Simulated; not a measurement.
A nudged elastic band was laid between two geometries of CH6GeS (9 atoms, charge 0, multiplicity 1).

All numbers below come from RKS PBE0-D4/def2-SVP.

* movable images: 7
* climbing image: yes
* spring: 5.0 eV/Å²
* optimiser: quadratic models (default)
* start path: through a guess of the saddle point
* force threshold: 0.05 eV/Å
* iteration limit: 60
* end points: relaxed

Image 0:

```xyz
9
Properties=species:S:1:pos:R:3
Ge -0.090 0.766 -0.321
S 2.073 0.620 -0.871
C -0.756 -0.945 0.331
H -0.573 -1.726 -0.421
H -0.776 1.175 -1.635
H -0.283 1.870 0.739
H 2.486 0.348 0.387
H -0.245 -1.226 1.263
H -1.837 -0.883 0.529
```

Image 8:

```xyz
9
Properties=species:S:1:pos:R:3
Ge -0.784 0.841 0.028
S 2.254 0.056 -1.240
C -1.401 -0.595 0.864
H 1.630 -1.140 -1.285
H -1.126 1.154 -1.428
H -0.002 1.936 0.754
H 2.592 -0.118 0.055
H -1.172 -0.785 1.915
H -1.991 -1.350 0.339
```

Problem. Which bonds break or form, and what moves?

Solution. Bonds broken: Ge1–S2, C3–H4. Bonds formed: S2–H4. CH6GeS becomes CH4Ge + H2S.

Problem. What energy profile does the band end with?

Solution. The run converged. The highest image is number 5 of 0 to 8, 3.21 eV above the first end and 0.44 eV above the last; the last end lies 2.77 eV above the first. Neighbouring images differ by up to 1.9 eV, so the band resolves the path poorly. A vibrational analysis at the climbing image gives one clearly imaginary mode, 949i cm⁻¹: a first-order saddle point. The orbitals stay closed-shell, which can raise the energy where a bond breaks towards radicals; this wasn't checked here.

```
image  path coordinate (Å)  energy (eV)  Ge1–S2 (Å)  C3–H4 (Å)  S2–H4 (Å)
    0                 0.00         0.00        2.24       1.10       3.56
    1                 0.59         0.01        2.24       1.10       3.40
    2                 1.18         0.04        2.24       1.10       3.25
    3                 1.77         0.19        2.26       1.10       2.72
    4                 2.36         1.28        2.46       1.20       2.05
    5                 2.96         3.21        2.78       1.77       1.51
    6                 3.66         2.84        3.32       2.48       1.36
    7                 4.35         2.78        3.46       3.15       1.35
    8                 5.05         2.77        3.38       3.75       1.35
```

Problem. What is the geometry of the highest image?

Solution. 
```xyz
9
Properties=species:S:1:pos:R:3:forces:R:3
Ge -0.593 0.885 -0.118 0.00 0.00 0.00
S 1.794 -0.210 -1.030 0.00 0.01 0.00
C -0.883 -0.799 0.507 0.00 -0.01 0.00
H 0.684 -0.924 -0.296 -0.01 -0.01 0.01
H -1.054 1.369 -1.497 0.00 0.00 0.00
H 0.057 1.991 0.725 0.00 0.00 0.00
H 2.397 0.091 0.141 0.00 0.00 0.00
H -0.792 -0.973 1.584 0.00 0.00 0.00
H -1.610 -1.430 -0.017 0.00 0.00 0.00
```

Time of the run: 2.9 min on 2 threads of Intel(R) Xeon(R) Platinum 8488C (Sapphire Rapids), with other jobs on the host, peak memory 0.22 GiB.
